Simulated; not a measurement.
Reactions of C$_{2}$H$_{5}$BrSi (`[SiH3]C=CBr`).

Gas-phase electronic energies from the program, PBE0-D4/def2-TZVP geometries. CBS: MP2 limit from def2 TZ/QZ plus the TZ coupled-cluster correction, frozen cores. This one scheme is used for every species, atoms too. Double bonds are as drawn, so ΔE can hold a change between cis and trans. Functionals use def2-TZVPP. No spin–orbit coupling; open shells (•) take unrestricted orbitals. Spin–orbit coupling would lower the free atoms: a little for C, Si; clearly for Br. Elements past krypton have def2 core potentials. Bonds to Br, Sc, Te are less sure, by a few kJ/mol each and by 10 to 20 or more in all where they break to atoms, as the def2 sets lack core-valence functions. Scalar relativity is left out up to krypton. Each species was taken in one conformer, which may not be the lowest.

| reaction | ωB97M-V (kcal/mol) | CCSD(T)/CBS(def2) (kcal/mol) |
| --- | --- | --- |
| `[SiH3]/C=C/Br` → Br• + 2 C• + 5 H• + Si• | 742.7 | 743.9 |
| `[SiH3]/C=C/Br` + `N=C(N)O` → `N=C(N)O[SiH3]` + `C=CBr` | -17.8 | -18.0 |
| `[SiH3]/C=C/Br` + `OC[TeH]` → `[SiH3]OC[TeH]` + `C=CBr` | -18.9 | -19.0 |
| `[SiH3]/C=C/Br` → `C=CBr` + `[SiH2]` | 56.4 | 57.7 |
| `[SiH3]/C=C/Br` + fluoromethane → `FC/C=C/Br` + SiH₄ | 6.5 | 7.2 |
| `[SiH3]/C=C/Br` + `O[Si]S` → `[SiH3]O[Si]S` + `C=CBr` | -22.4 | -22.7 |
| `[SiH3]/C=C/Br` + `[OH][Sc]([OH])[OH]` → `[OH][Sc]([OH])[O][SiH3]` + `C=CBr` | -25.5 | -26.4 |
| `[SiH3]/C=C/Br` + H–F → `F/C=C/[SiH3]` + HBr | 2.1 | 5.8 |
| `[SiH3]/C=C/Br` + `COB(C)O` → `COB(C)O[SiH3]` + `C=CBr` | -19.4 | -19.7 |
| `[SiH3]/C=C/Br` + `NCCO` → `OCCN[SiH3]` + `C=CBr` | -9.8 | -9.3 |

Largest T1 diagnostic: 0.016, for `[OH][Sc]([OH])[OH]`.

Wall times of runs on species here (2 to 15 atoms): PBE0-D4/def2-TZVPP single point (21 runs), 0.15 to 17 s each on 2 to 4 threads, plus one NVIDIA H100 GPU for one of the runs; PBE0-D4/def2-TZVP vibrational analysis (18 runs), 0.9 s to 4.9 min each on 2 to 4 threads. They ran on various AMD EPYC, Arm Neoverse and Intel Xeon processors (where recorded). Some hosts and some GPUs were shared with other jobs. The program was a development build.
